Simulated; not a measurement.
Reactions of `C[O][Cd][NH2]`.

Program: an electronic-structure code. Geometries: PBE0-D4/def2-TZVP. ΔE: electronic, gas phase. CCSD(T)/CBS is the MP2 limit (def2-TZVPP, def2-QZVPP) plus CCSD(T) − MP2 in def2-TZVPP, frozen cores. This one scheme is used for every species. DFT in def2-TZVPP. Elements past krypton have def2 core potentials. For Br, Cd, Sc, Se, Sn, Ti, Zr outer-core shells are correlated without core-valence functions, which leaves a few kJ/mol of doubt a bond. Scalar relativity is left out up to krypton. One conformer a species, not always the lowest.

| reaction | CCSD/CBS(def2) (kJ/mol) | B2PLYP (kJ/mol) | PBE-D4 (kJ/mol) |
| --- | --- | --- | --- |
| `C[O][Cd][NH2]` + NH₃ → `[NH2][Cd][NH2]` + CH₃OH | 8 | 11 | 11 |
| `C[O][Cd][NH2]` + `FC(F)(F)[SeH]` → `C[Se]C(F)(F)F` + `[NH2][Cd][OH]` | -75 | -69 | -69 |
| `C[O][Cd][NH2]` + `FCO[SiH3]` → `[NH2][Cd][O][SiH3]` + `COCF` | -54 | -52 | -45 |
| `C[O][Cd][NH2]` + HBr → `[NH2][Cd][Br]` + CH₃OH | -156 | -145 | -137 |
| `C[O][Cd][NH2]` + `CO[SiH](O)Cl` → `[NH2][Cd][OH]` + `CO[SiH](Cl)OC` | -8 | -5 | -4 |
| `C[O][Cd][NH2]` + `[NH2][Sc]([OH])[OH]` → `[NH2][Cd][NH2]` + `C[O][Sc]([OH])[OH]` | -67 | -66 | -62 |
| `C[O][Cd][NH2]` + `CC(C)[O][Sn][F]` → `CC(C)[O][Cd][NH2]` + `C[O][Sn][F]` | -8 | -9 | -10 |
| `C[O][Cd][NH2]` + `[Cl][Ti]([Cl])([Cl])[Cl]` → `[NH2][Cd][Cl]` + `C[O][Ti]([Cl])([Cl])[Cl]` | -146 | -132 | -124 |
| `C[O][Cd][NH2]` + `C#[C][Zr]([OH])([OH])[F]` → `C#[C][Zr]([OH])([F])[O]C` + `[NH2][Cd][OH]` | -22 | -23 | -22 |

(1) Give the CCSD(T)/CBS values in the same order. (Estimate.)

Largest T1 diagnostic: 0.025, for `[Cl][Ti]([Cl])([Cl])[Cl]`.

Results:

(1) The program gave: 9, -77, -53, -151, -8, -68, -9, -137, -23 kJ/mol.

Wall-clock times of runs on species here (2 to 15 atoms): PBE-D4/def2-TZVPP single point (24 runs), 0.55 to 23 s each on 2 to 8 threads, plus one NVIDIA H100 GPU for 4 of the runs; PBE0-D4/def2-TZVP vibrational analysis (21 runs), 3.5 s to 2.8 min each on 2 to 8 threads, plus one NVIDIA H100 GPU for 2 of the runs. They ran on various AMD EPYC, Arm Neoverse and Intel Xeon processors (where recorded). Some hosts and some GPUs were shared with other jobs. The program was a development build.
